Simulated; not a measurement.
Consider the formal exchange of groups at a B–C bond: `CB(C=S)CCl` + CH₄ → `CB(C)C=S` + `CCl`.

Calculated with an electronic-structure code (gas phase, PBE0-D4/def2-TZVP geometries, no zero-point term in ΔE). CBS: MP2 limit from def2 TZ/QZ plus the TZ coupled-cluster correction, frozen cores. This one scheme is used for every species. Functionals use def2-TZVPP. Each species was taken in one conformer, which may not be the lowest.

`CB(C=S)CCl`:

Cartesian coordinates in Å:
```
C -0.532 -0.567 1.307
B -0.021 0.127 0.001
C -0.198 1.651 -0.205
S 1.113 2.440 0.323
C 0.720 -0.697 -1.119
Cl -0.728 -1.134 -2.106
H 0.296 -0.545 2.028
H -0.775 -1.619 1.138
H -1.380 -0.070 1.781
H -1.072 2.184 -0.584
H 1.180 -1.631 -0.801
H 1.396 -0.139 -1.763
```

CH₄:

```xyz
5

C     0.000    0.000    0.000
H     0.891   -0.398    0.486
H    -0.635   -0.824   -0.326
H     0.293    0.596   -0.864
H    -0.549    0.625    0.704
```

`CB(C)C=S`:

```xyz
12

C     1.228    0.764   -0.436
B     0.009   -0.122   -0.008
C    -0.938    0.281    1.170
C    -0.271   -1.420   -0.813
S    -1.292   -1.238   -2.057
H     2.073    0.207   -0.848
H     1.575    1.426    0.361
H     0.860    1.409   -1.246
H    -0.519   -0.174    2.080
H    -1.955   -0.100    1.069
H    -0.962    1.358    1.348
H     0.192   -2.392   -0.619
```

`CCl`:

Z-matrix (Å, degrees):
```
C
Cl 1 1.773
H 1 1.088 2 108.6
H 1 1.087 2 108.7 3 -120.0
H 1 1.088 2 108.7 3 120.0
```

```csv
level,ΔE (kJ/mol)
PBE,5.6
SCS-MP2/def2-TZVPP,9.1
CCSD/def2-TZVPP,6.3
HF/CBS(def2),-5.2
```

**Question.** What does CCSD(T)/CBS give? (Best estimate.)

**Answer.** Computed: +7.5 kJ/mol. The listed levels differ from it by -1.9, 1.6, -1.2, -12.7 kJ/mol.

Largest T1 diagnostic among the species: 0.016.

In def2-TZVPP, CCSD(T) changes the Hartree–Fock value by +13.6 kJ/mol (the triples alone add +3.3 kJ/mol) and MP2 changes it by +15.8 kJ/mol. The D4 term adds +6.4 kJ/mol with B3LYP and +3.7 kJ/mol with PBE0; it sums over pairs of atoms, weighted by their polarisabilities, and B3LYP, whose exchange is more repulsive, gets the larger term.

B3LYP here is the variant with VWN-RPA as its local correlation; programs differ in this.

CCSD(T)/CBS has its own doubt, a few kJ/mol and more with outer-core shells, so smaller differences from it don't rank the levels.

Wall times of runs on species here (5 to 12 atoms): PBE0-D4/def2-TZVPP single point (4 runs), 0.25 to 4.8 s each; PBE0-D4/def2-TZVP vibrational analysis (3 runs), 1.7 s to 4.4 min each; CCSD(T)/def2-TZVPP single point (4 runs), 0.55 s to 6.1 min each; PBE0-D4/def2-TZVP relaxation (4 runs), 0.85 s to 3.9 min each. They ran on 2 to 4 threads of Arm Neoverse V1 or Arm Neoverse V2 (where recorded). Some hosts were shared, and the program was a development build.
